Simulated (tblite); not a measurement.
Record of a relaxation.

C₇H₁₃FO.
SMILES with atom numbers: `[CH3:1][C:2]([CH3:3])([CH3:4])[CH2:5][CH2:6][C:7](=[O:8])[F:9]` (hydrogens: H10, H11, H12 on C1; H13, H14, H15 on C3; H16, H17, H18 on C4; H19, H20 on C5; H21, H22 on C6)

Computed with GFN2-xTB (tblite), gas phase: L-BFGS steps from a force-field or distance-geometry start until the largest atomic force falls under 0.01 eV/Å. 6 of its 123 geometries are shown.

Step 0: E = -826.9587 eV, largest atomic force 4.028 eV/Å
```
atom  x, y, z in Å  |  force x, y, z in eV/Å
C1     -1.218   -0.921    0.852   -0.729  -1.168  -0.127
C2     -0.602   -0.029   -0.218   -2.149   0.775   0.750
C3     -1.791    0.893   -0.596   -0.301  -0.435  -0.067
C4     -0.274   -0.721   -1.497   -0.633  -1.191  -1.667
C5      0.406    0.904    0.329    0.397   2.997  -1.713
C6      1.589    0.425    1.043    2.195   0.938   3.244
C7      2.571   -0.429    0.360    0.172  -1.260  -2.133
O8      2.583   -0.774   -0.789    0.008   0.550   1.299
F9      3.618   -0.908    1.129   -0.654   0.552   0.237
H10    -2.142   -0.441    1.263    1.110  -0.492   0.113
H11    -0.519   -1.228    1.630   -0.212   0.162  -0.008
H12    -1.561   -1.847    0.342    0.121   0.397   0.467
H13    -2.656    0.200   -0.707    0.354   0.950  -0.407
H14    -2.019    1.586    0.236    0.046  -0.130  -0.747
H15    -1.506    1.391   -1.535   -0.680   0.158   0.517
H16     0.156   -1.730   -1.397   -0.020   0.505   0.136
H17    -1.288   -0.850   -2.012    1.481  -0.131   0.253
H18     0.384   -0.143   -2.174   -0.413  -0.256   0.522
H19    -0.077    1.738    0.932    0.423  -1.185  -0.288
H20     0.803    1.483   -0.578   -0.358  -0.544   0.801
H21     2.173    1.386    1.307   -0.320  -1.119  -0.229
H22     1.358    0.036    2.079    0.164  -0.074  -0.953
```

Step 24: E = -827.9334 eV, largest atomic force 0.224 eV/Å
```
atom  x, y, z in Å  |  force x, y, z in eV/Å
C1     -1.174   -0.912    0.865   -0.074  -0.085   0.036
C2     -0.709    0.057   -0.225   -0.004  -0.084   0.003
C3     -1.883    0.944   -0.652   -0.025  -0.008   0.042
C4     -0.248   -0.756   -1.432    0.056  -0.074  -0.046
C5      0.404    0.999    0.260   -0.016   0.038   0.002
C6      1.585    0.403    1.014   -0.026   0.028   0.101
C7      2.540   -0.457    0.274    0.083   0.140  -0.008
O8      2.664   -0.741   -0.861    0.095  -0.029   0.080
F9      3.463   -0.922    1.191    0.052  -0.137  -0.169
H10    -1.885   -0.441    1.540    0.077   0.032   0.061
H11    -0.345   -1.312    1.445   -0.064   0.033  -0.037
H12    -1.661   -1.764    0.399   -0.163   0.007   0.006
H13    -2.738    0.333   -0.928   -0.001  -0.007  -0.062
H14    -2.182    1.591    0.167   -0.062   0.060   0.020
H15    -1.606    1.568   -1.500   -0.019  -0.042   0.013
H16     0.365   -1.592   -1.113    0.042  -0.065  -0.058
H17    -1.109   -1.148   -1.970    0.049   0.000  -0.010
H18     0.345   -0.146   -2.105   -0.057  -0.018  -0.097
H19    -0.045    1.712    0.954   -0.030   0.125  -0.073
H20     0.782    1.539   -0.607   -0.005   0.125  -0.006
H21     2.186    1.232    1.405    0.043  -0.042   0.067
H22     1.241   -0.167    1.878    0.047   0.003   0.135
```

Step 49: E = -828.0762 eV, largest atomic force 0.165 eV/Å
```
atom  x, y, z in Å  |  force x, y, z in eV/Å
C1     -1.202   -0.857    0.912   -0.013   0.001   0.082
C2     -0.705    0.041   -0.225    0.025  -0.017   0.019
C3     -1.869    0.903   -0.723   -0.023   0.019   0.017
C4     -0.215   -0.824   -1.384    0.029  -0.050  -0.003
C5      0.401    1.001    0.261    0.029   0.012   0.025
C6      1.548    0.373    1.057    0.035   0.001  -0.013
C7      2.572   -0.331    0.238    0.047   0.024  -0.156
O8      2.843   -0.272   -0.908   -0.032   0.032   0.144
F9      3.340   -1.135    1.050   -0.033   0.001  -0.014
H10    -1.388   -0.269    1.811   -0.032  -0.038  -0.035
H11    -0.483   -1.641    1.152   -0.051   0.071  -0.048
H12    -2.134   -1.344    0.626    0.074   0.041   0.004
H13    -2.639    0.274   -1.159   -0.018   0.024  -0.034
H14    -2.313    1.466    0.093   -0.009   0.017   0.053
H15    -1.528    1.610   -1.476   -0.008  -0.034  -0.028
H16     0.589   -1.483   -1.071   -0.006  -0.026  -0.013
H17    -1.027   -1.441   -1.764    0.031   0.038   0.006
H18     0.156   -0.196   -2.190   -0.002  -0.041  -0.036
H19    -0.066    1.752    0.901   -0.021  -0.006   0.049
H20     0.822    1.528   -0.597   -0.005  -0.061  -0.045
H21     2.103    1.169    1.567   -0.025  -0.015   0.032
H22     1.185   -0.304    1.831    0.006   0.007  -0.006
```

Step 73: E = -828.0940 eV, largest atomic force 0.072 eV/Å
```
atom  x, y, z in Å  |  force x, y, z in eV/Å
C1     -1.237   -0.832    0.927    0.032   0.012   0.007
C2     -0.704    0.040   -0.215    0.004  -0.007  -0.027
C3     -1.858    0.907   -0.730    0.013   0.022  -0.023
C4     -0.201   -0.867   -1.339    0.003  -0.017   0.005
C5      0.408    0.997    0.267   -0.022  -0.017  -0.004
C6      1.546    0.347    1.057   -0.010   0.011  -0.022
C7      2.599   -0.248    0.189   -0.020  -0.004  -0.065
O8      2.934    0.015   -0.910   -0.005  -0.020   0.046
F9      3.286   -1.220    0.876    0.008  -0.015  -0.017
H10    -1.462   -0.224    1.800   -0.016  -0.007   0.034
H11    -0.523   -1.604    1.206   -0.029   0.003   0.011
H12    -2.151   -1.329    0.611    0.010   0.001   0.015
H13    -2.651    0.288   -1.143    0.031  -0.004  -0.010
H14    -2.279    1.500    0.079    0.007   0.000  -0.018
H15    -1.510    1.584   -1.506   -0.003   0.011  -0.034
H16     0.584   -1.530   -0.980   -0.016   0.002  -0.022
H17    -1.017   -1.482   -1.716    0.028  -0.001   0.024
H18     0.199   -0.290   -2.170   -0.003   0.038   0.047
H19    -0.055    1.759    0.897    0.015  -0.012   0.016
H20     0.842    1.499   -0.601   -0.048   0.007   0.006
H21     2.068    1.108    1.647   -0.042   0.019   0.015
H22     1.171   -0.400    1.756    0.066  -0.025   0.014
```

Step 98: E = -828.1205 eV, largest atomic force 0.092 eV/Å
```
atom  x, y, z in Å  |  force x, y, z in eV/Å
C1     -1.337   -0.759    0.977   -0.019  -0.016  -0.003
C2     -0.708    0.040   -0.168   -0.025  -0.008   0.012
C3     -1.803    0.891   -0.822    0.005  -0.003   0.000
C4     -0.130   -0.915   -1.212   -0.012  -0.007   0.014
C5      0.376    0.990    0.374   -0.033   0.017  -0.019
C6      1.575    0.285    1.017   -0.017   0.015   0.010
C7      2.586   -0.160    0.018   -0.046   0.002   0.057
O8      2.946    0.345   -0.984    0.024   0.007  -0.089
F9      3.187   -1.327    0.423    0.016  -0.002  -0.018
H10    -1.671   -0.094    1.771    0.002  -0.013  -0.004
H11    -0.642   -1.481    1.398    0.018   0.003   0.001
H12    -2.199   -1.314    0.616   -0.028  -0.004  -0.019
H13    -2.595    0.254   -1.208    0.010   0.006   0.000
H14    -2.240    1.578   -0.100    0.013  -0.001   0.002
H15    -1.401    1.472   -1.649    0.024   0.005   0.004
H16     0.637   -1.556   -0.783    0.002  -0.015   0.007
H17    -0.916   -1.557   -1.603   -0.003  -0.007  -0.018
H18     0.309   -0.366   -2.042    0.002   0.015   0.024
H19    -0.085    1.642    1.117    0.008   0.002   0.022
H20     0.739    1.621   -0.439    0.033  -0.019  -0.020
H21     2.098    0.992    1.670    0.008   0.017   0.020
H22     1.266   -0.561    1.629    0.018   0.006   0.017
```

Step 122: E = -828.1252 eV, largest atomic force 0.009 eV/Å
```
atom  x, y, z in Å  |  force x, y, z in eV/Å
C1     -1.360   -0.770    0.975   -0.003   0.001   0.000
C2     -0.711    0.034   -0.155   -0.003  -0.002  -0.001
C3     -1.784    0.898   -0.827    0.002  -0.001   0.002
C4     -0.121   -0.922   -1.192   -0.001  -0.001   0.000
C5      0.367    0.985    0.399   -0.005   0.003  -0.004
C6      1.587    0.293    1.016    0.001  -0.005  -0.001
C7      2.564   -0.156   -0.016    0.005   0.000  -0.002
O8      2.874    0.334   -1.043   -0.002  -0.002   0.009
F9      3.200   -1.306    0.384    0.003   0.008  -0.002
H10    -1.746   -0.107    1.747    0.004   0.001   0.002
H11    -0.655   -1.460    1.431   -0.003   0.001   0.001
H12    -2.189   -1.356    0.585    0.000   0.002  -0.004
H13    -2.585    0.274   -1.216    0.006   0.003   0.000
H14    -2.213    1.600   -0.115   -0.004  -0.003  -0.001
H15    -1.359    1.463   -1.653   -0.002  -0.002   0.000
H16     0.610   -1.593   -0.744   -0.007  -0.002   0.002
H17    -0.909   -1.534   -1.626    0.001   0.003  -0.002
H18     0.365   -0.370   -1.993    0.000  -0.002   0.001
H19    -0.093    1.619    1.158    0.000   0.002   0.004
H20     0.718    1.631   -0.408    0.002   0.002  -0.007
H21     2.124    1.011    1.645    0.003   0.000   0.000
H22     1.305   -0.548    1.647    0.003  -0.006   0.000
```

Q: Summarise the path.

A: The energy falls by 1.1665 eV from step 0 to step 122; nine tenths of that is first reached at step 34. It falls at every step. The largest force goes from 4.028 to 0.009 eV/Å. Among the bonds C5–C6 changes most, from 1.462 to 1.531 Å; the atoms move by 0.563 Å rms after alignment.

Q: Follow the three bonds and two angles with the largest change from start to end.

A: 
```tsv
step	E above end (eV)	largest force (eV/Å)	C5–C6 (Å)	C2–C5 (Å)	C6–H21 (Å)	C5–C6–C7 (°)	H21–C6–H22 (°)
0	1.1665	4.028	1.462	1.478	1.155	120.3	100.4
5	0.4418	1.126	1.519	1.537	1.102	114.7	106.4
11	0.3047	0.260	1.533	1.557	1.098	115.9	104.7
16	0.2430	0.265	1.539	1.552	1.098	117.4	105.3
21	0.2154	0.315	1.527	1.541	1.097	118.6	105.6
27	0.1614	0.403	1.526	1.544	1.094	117.8	107.4
32	0.1230	0.189	1.529	1.545	1.097	118.0	105.2
37	0.0753	0.238	1.533	1.545	1.096	115.5	106.2
42	0.0607	0.097	1.532	1.544	1.098	115.0	106.3
48	0.0507	0.092	1.530	1.543	1.096	115.3	106.6
53	0.0448	0.044	1.530	1.543	1.097	114.7	106.8
58	0.0425	0.075	1.529	1.541	1.096	114.7	106.6
64	0.0372	0.061	1.531	1.543	1.096	113.6	106.7
69	0.0347	0.052	1.530	1.542	1.096	113.3	106.9
74	0.0298	0.093	1.530	1.544	1.096	113.1	107.0
80	0.0222	0.087	1.531	1.541	1.096	113.1	106.8
85	0.0176	0.110	1.533	1.540	1.095	112.7	107.6
90	0.0126	0.157	1.532	1.542	1.095	112.9	107.1
95	0.0063	0.075	1.533	1.540	1.095	112.8	107.1
101	0.0031	0.073	1.532	1.540	1.096	112.5	107.9
106	0.0015	0.061	1.532	1.541	1.095	112.4	107.4
111	0.0007	0.020	1.533	1.541	1.095	112.2	107.5
117	0.0001	0.014	1.532	1.540	1.095	112.3	107.5
122	0.0000	0.009	1.531	1.540	1.095	112.3	107.5
```

What follows is the cost of the whole relaxation. Time: 1.0 s wall. Hardware: Arm Neoverse V1, one thread, shared host with 64 logical CPUs at a one-minute load of 42.
